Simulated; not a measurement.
Consider the substitution at a C–C bond: `C/C(O)=C/Cl` + `[OH][Sn]([OH])([F])[Cl]` → `C[O][Sn]([OH])([F])[Cl]` + `O/C=C\Cl`.

Program: an electronic-structure code. Geometries: PBE0-D4/def2-TZVP. ΔE: electronic, gas phase. CCSD(T)/CBS adds triple-zeta CCSD(T) − MP2 to the extrapolated MP2 energy (def2 sets, frozen cores). Double bonds are as drawn, so ΔE can hold a change between cis and trans. Functionals use def2-TZVPP. B3LYP here is the variant with VWN-RPA as its local correlation; programs differ in this. def2 core potentials past Kr. For Sn outer-core shells are correlated without core-valence functions, which leaves a few kJ/mol of doubt a bond. One conformer a species, not always the lowest.

| level | ΔE (kJ/mol) | difference from CCSD(T)/CBS |
| --- | --- | --- |
| PBE-D4 | 79.9 | -1.8 |
| r2SCAN-D4 | 82.5 | 0.8 |
| B3LYP-D4 | 75.6 | -6.1 |
| ωB97X-V | 78.9 | -2.8 |
| ωB97M-V | 82.1 | 0.4 |
| B2PLYP | 79.1 | -2.6 |
| PBE | 79.6 | -2.1 |
| B3LYP | 75.3 | -6.4 |
| MP2/def2-TZVPP | 87.7 | 6.0 |
| SCS-MP2/def2-TZVPP | 81.0 | -0.7 |
| CCSD/def2-TZVPP | 80.4 | -1.3 |
| HF/def2-QZVPP | 72.4 | -9.3 |
| MP2/def2-QZVPP | 88.0 | 6.3 |
| SCS-MP2/def2-QZVPP | 81.6 | -0.1 |
| HF/CBS(def2) | 72.4 | -9.3 |
| CCSD/CBS(def2) | 81.2 | -0.5 |
| CCSD(T)/CBS | 81.7 | 0 |

Largest T1 diagnostic among the species: 0.014.

From PBE to PBE0 (25 % exact exchange), in def2-TZVPP and without D4, ΔE moves by +3.6 kJ/mol. In def2-TZVPP, CCSD(T) changes the Hartree–Fock value by +7.9 kJ/mol (the triples alone add +0.4 kJ/mol) and MP2 changes it by +14.7 kJ/mol.

CCSD(T)/CBS has its own doubt, a few kJ/mol and more with outer-core shells, so smaller differences from it don't rank the levels.

Wall times of runs on species here (7 to 10 atoms): PBE-D4/def2-TZVPP single point (4 runs), 1.6 to 2.1 s each on 2 to 4 threads, plus one NVIDIA H100 GPU for one of the runs; PBE0-D4/def2-TZVP vibrational analysis (3 runs), 75 to 89 s each on 2 to 4 threads. They ran on various AMD EPYC, Arm Neoverse and Intel Xeon processors. The hosts and some GPUs were shared, and the program was a development build.
